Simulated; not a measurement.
Results of a calculation; reference values are marked as such.
Neutral strontium, configuration [Ar] 3d10 4s2 4p5 5s2 6s1 (not the ground configuration).

Code: a radial shooting solver on a logarithmic mesh with Libxc functionals. Model: scalar-relativistic Kohn-Sham, r2SCAN, spin-polarised, spherical densities, finite nucleus; open shells are filled with parallel spins first (spin-orbit coupling, left out, can overturn this in heavy ions); meta-GGA in the generalised Kohn-Sham scheme; Fermi nuclear charge, rms radius 4.224 fm.

Energy parts (eV):
total: -86505.217
kinetic: 88712.820
electron-nucleus: -207970.567
Hartree: 35607.942
exchange-correlation: -2855.412

Orbitals (lengths in bohr, moments of r in powers of bohr; r(max) is where P^2 peaks; r(90%) holds 90 % of the orbital's charge):
orbital  occ.  eigenvalue (eV)   <1/r>  r(90%)       <r^4>   r(max)
1s up       1        -15986.86   38.99  0.0701  0.00001105  0.02554
1s down     1        -15986.69   38.99  0.0701  0.00001105  0.02554
2s up       1        -2184.689   8.720   0.266    0.002120   0.1450
2s down     1        -2184.649   8.719   0.266    0.002120   0.1450
2p up       3        -1940.170   8.497   0.245    0.001531   0.1161
2p down     3        -1940.035   8.497   0.245    0.001531   0.1161
3s up       1        -351.6843   2.926   0.727      0.1199   0.4350
3s down     1        -351.5346   2.926   0.727      0.1197   0.4351
3p up       3        -271.8703   2.766   0.755      0.1389   0.4303
3p down     3        -271.6853   2.766   0.755      0.1385   0.4305
3d up       5        -140.5832   2.507   0.806      0.1866   0.3778
3d down     5        -140.3572   2.508   0.805      0.1848   0.3778
4s up       1         -51.6742   1.004    1.95       6.215    1.182
4s down     1         -50.2370   1.003    1.95       6.263    1.182
4p up       3         -32.3371  0.8767    2.24       10.99    1.305
4p down     2         -30.9738  0.8739    2.26       11.30    1.304
5s up       1          -6.9996  0.3518    5.27       348.1    3.234
5s down     1          -6.9326  0.3366    5.49       386.0    3.313
6s up       1          -1.4439  0.1289    13.2       13270    8.835

The highest occupied level is 6s up at -1.444 eV. Spin moment in Bohr magnetons: 2. The spin density at the nucleus is 2.306 e/bohr^3 (1s -0.360, 2s 0.190, 3s 0.375, 4s -0.032, 5s 1.050, 6s 1.083).

The calculation behind this took 0.28 s of wall time on one thread (processor not recorded).
